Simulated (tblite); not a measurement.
Compound: C8H13OP.
Geometry (GFN2-xTB, Å), atoms numbered from 1 in this order:
```xyz
23
C8H13OP angstrom
C      3.4726    0.7518    0.4869
C      2.8869   -0.0880   -0.3475
C      1.7191   -0.9442   -0.0012
P      0.2083   -0.3943   -0.9589
C     -0.2169    1.1114    0.0478
C     -1.6834    1.4905   -0.1733
C     -2.6059    0.4057    0.3369
O     -3.3989    0.5941    1.2244
C     -2.4483   -0.9389   -0.3385
C     -1.0394   -1.4989   -0.1271
H      3.1417    0.8639    1.5067
H      4.3124    1.3564    0.1902
H      3.2387   -0.1776   -1.3671
H      1.5087   -0.9132    1.0712
H      1.9109   -1.9793   -0.2999
H     -0.0322    0.9206    1.1093
H      0.4291    1.9347   -0.2676
H     -1.9166    2.4209    0.3499
H     -1.8656    1.6322   -1.2420
H     -3.1933   -1.6248    0.0721
H     -2.6341   -0.8172   -1.4090
H     -0.9741   -2.4972   -0.5681
H     -0.8244   -1.5819    0.9426
```

Computed values, GFN2-xTB/tblite, gas phase, harmonic and unscaled. This tight-binding method is rough: wavenumbers can miss measured ones by several per cent, in bad cases by 10 to 20. One conformer, not necessarily the lowest.

Harmonic wavenumbers (cm⁻¹): 40.5, 62.6, 65.5, 126.1, 153.1, 178.4, 244.6, 290.1, 324.6, 344.9, 411.0, 429.0, 493.6, 591.3, 669.3, 684.3, 700.8, 750.5, 769.2, 780.7, 832.7, 892.1, 898.8, 906.9, 950.9, 987.3, 1016.4, 1021.6, 1048.9, 1051.6, 1062.2, 1107.9, 1119.9, 1164.2, 1174.5, 1188.5, 1226.1, 1244.6, 1255.5, 1290.0, 1293.3, 1304.6, 1407.3, 1430.2, 1438.9, 1447.7, 1451.6, 1461.1, 1710.2, 1774.1, 2927.2, 2930.1, 2934.2, 2939.3, 2953.0, 2956.5, 2958.7, 2962.9, 2977.9, 2979.5, 3056.7, 3097.7, 3127.2.

A = 2440, B = 643.4, C = 570.5 MHz; mass 156.070 u (most abundant isotopes); point group C1, symmetry number 1.

Question: Zero-point energy?

Answer: Half the sum of the wavenumbers: 41535 cm⁻¹ = 118.75 kcal/mol.

Question: What is S at 500 K and 1 bar for an ideal gas of classical rigid rotors and harmonic oscillators?

Answer: Translation 43.64, rotation 31.80, vibration 58.27: S = 133.7 cal/(mol K).

Question: And Cp and H(500 K) − H(0)?

Answer: Cp = 67.29 cal/(mol K), of which vibrations give 59.34 (their classical limit is 63 R = 125.2); H(500 K) − H(0) = 18.92 kcal/mol without the zero-point energy, 14.94 from vibrations.

Question: Blend soft modes into free rotors: weight 1/[1 + (100 cm⁻¹/ν̃)⁴] for the oscillator and the rest for a rotor with moment μB/(μ + B), μ = h/(8π²ν), B = 10⁻⁴⁴ kg m². What vibrational entropy results?

Answer: 53.28 cal/(mol K) in place of 58.27, which changes −T·S at 500 K by +2.49 kcal/mol.

Question: How do the functions run with temperature in this model?

Answer: 
| T (K) | S (cal/(mol K)) | Cp (cal/(mol K)) | H − H(0) (kcal/mol) | G − H(0) (kcal/mol) | ln q(vib) |
| --- | --- | --- | --- | --- | --- |
| 100 | 73.3 | 20.2 | 1.41 | -5.92 | 2.28 |
| 200 | 90.6 | 31.1 | 3.97 | -14.16 | 5.32 |
| 300 | 105.6 | 43.8 | 7.70 | -23.97 | 8.29 |
| 800 | 170.7 | 89.7 | 42.79 | -93.77 | 23.14 |
| 1000 | 191.8 | 99.4 | 61.75 | -130.06 | 28.71 |

q(vib) and H(0) count from the zero-point level.

Question: What must be added to the electronic energy to get the Gibbs energy at 500 K and 1 bar?

Answer: ZPE + [H(500 K) − H(0)] − T·S = 118.75 + 18.92 − 66.85 = 70.82 kcal/mol.

Question: Which modes carry the vibrational entropy at 500 K?

Answer: 40.5 cm⁻¹: 6.26; 62.6 cm⁻¹: 5.40; 65.5 cm⁻¹: 5.31; 126.1 cm⁻¹: 4.01; 153.1 cm⁻¹: 3.63; 178.4 cm⁻¹: 3.33 cal/(mol K); the other 57 give 30.32 together.

Hindered rotation and anharmonicity are outside this model. Other conformers, if any are populated, would add a mixing term that is left out. The structure is chiral; the term R ln 2 for an equal mix with its mirror image is left out.

The GFN2-xTB harmonic vibrations run behind this (23 atoms in its input) took 2 s of wall time on one thread of Arm Neoverse N1. The host was shared, so the time is rough.
